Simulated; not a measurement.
# Energy profile

The step: AlH₃O₃ ([OH][Al]([OH])[OH]) + CH₄O ([CH3][OH]) → CH₅AlO₃ ([CH3][O][Al]([OH])[OH]) + H₂O (still joined by a long Al–O bond); bonds formed: O2–H5; dative contacts that become bonds: Al1–O6; bonds broken: H5–O6; bonds weakened to dative contacts: Al1–O2 (atoms numbered as in the saddle structure below).

```xyz
13
angstrom
Al -0.3973 -0.6917 0.6288
O 1.3900 -1.2115 0.5392
O -1.2681 -1.4155 -0.6452
O -1.1167 -0.6356 2.1645
H 1.3387 -0.1014 0.0709
O 0.4932 0.8074 0.0500
C 0.2432 1.6270 -1.0692
H 1.6306 -1.9113 -0.0705
H -2.1343 -1.7925 -0.5081
H -0.7011 -0.2424 2.9280
H -0.6237 2.2619 -0.8703
H 1.1068 2.2712 -1.2507
H 0.0387 1.0344 -1.9670
```

Electronic energies by CCSD(T) at an estimated basis limit (MP2 extrapolated from triple and quadruple zeta, plus CCSD(T) − MP2 in triple zeta), on PBE0-D4/def2-TZVP structures; CH7AlO4, closed shell; no counterpoise correction. Basis: def2-TZVPP and def2-QZVPP; cores frozen in the correlated methods. Extrapolation: Hartree–Fock as exp(−7.88 √X), correlation as X^−2.97.

Question: Give the profile in kcal/mol, counted from the separated reactants. (An estimate is asked for; the value comes from the calculation.)

Answer: Computed:
```tsv
point	kcal/mol
separated: AlH3O3 (linked as [OH][Al]([OH])[OH]; Al1, O2, O3, O4, H8, H9, H10; singlet) + CH4O (linked as [CH3][OH]; H5, O6, C7, H11, H12, H13; singlet)	0.00
start structure	-25.38
saddle	-12.05
end structure	-21.54
separated: CH5AlO3 (linked as [CH3][O][Al]([OH])[OH]; Al1, O3, O4, O6, C7, H9, H10, H11, H12, H13; singlet) + H2O (O2, H5, H8; singlet)	0.66
```
The saddle lies below the separated reactants: the barrier is submerged.

No T1 diagnostic of these runs exceeds 0.013.

For scale, one of the runs: CCSD(T)/def2-TZVPP, 295 basis functions, launched by `dft run in.yaml --threads 8 --pin off --events-out ev --progress --plain --max-ram 19148MiB`. Time: 3.6 min of wall clock on 8 CPU threads of an Arm Neoverse V2; the host was shared. Peak host memory: 10 GiB.
